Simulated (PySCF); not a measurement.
Heavy-atom effects in `[PH3]->[Pt]1(<-[PH3])<-[CH2]=[CH2]->1`, C2H10P2Pt

Bonds: Pt1-P2 2.297 Å, Pt1-P6 2.298 Å, Pt1-C10 2.116 Å, Pt1-C11 2.111 Å, C10-C11 1.428 Å. P2 carries H3, H4, H5; P6 carries H7, H8, H9; C10 carries H12, H13; C11 carries H14, H15.

Level of theory for the GIAO shieldings: PBE0/pcSseg-1 (x2c-TZVPall-2c with s functions decontracted on Pt, pcSseg-1 with s functions decontracted on P), isolated molecule, Gaussian nuclear model, PBE0-D3(BJ)/def2-SVP geometry (PySCF 2.14.0).

Equivalent atoms are averaged.

Isotropic shieldings, SFX2C-1e:
| atoms | σ (ppm) |
| --- | --- |
| Pt1 | 3914 |
| P2/P6 | 507.0 |
| C10/C11 | 143.2 |
| H3/H4/H5/H7/H8/H9 | 27.16 |
| H12/H13/H14/H15 | 28.87 |

Problem. What does spin–orbit coupling add to each value?

Solution. 
```csv
atoms,place against the nearest atom past Zn,spin change,"σ, full (ppm)"
Pt1,itself,+4304,8218
P2/P6,bonded,+22.5,529.5
C10/C11,bonded,+3.5,146.6
H3/H4/H5/H7/H8/H9,2 bonds away,+0.01,27.17
H12/H13/H14/H15,2 bonds away,-0.01,28.86
```

Spin change: spin–orbit X2C less spin-free X2C; at a heavy nucleus it also holds the spin-dependent field terms, which shield all compounds of the element alike (a few ppm at F already). Among H and C the largest spin change is at C10/C11 (bonded): shielded by 3.5 ppm, so its chemical shift falls against a spin-free estimate.

Problem. How much does spin–orbit coupling lower the total energy, and what happens to the HOMO–LUMO gap?

Solution. With screened-nuclear spin–orbit coupling the energy falls by 468.2 eV, nearly all of it in the cores of the heavy atoms; the gap goes from 5.91 to 5.71 eV.

Cost: of two timed runs behind this (inputs of 15 atoms), the shorter needed 2.4 min of wall time and the longer 9.5 min, on one thread of Arm Neoverse V2. The hosts were shared, so the times are rough.
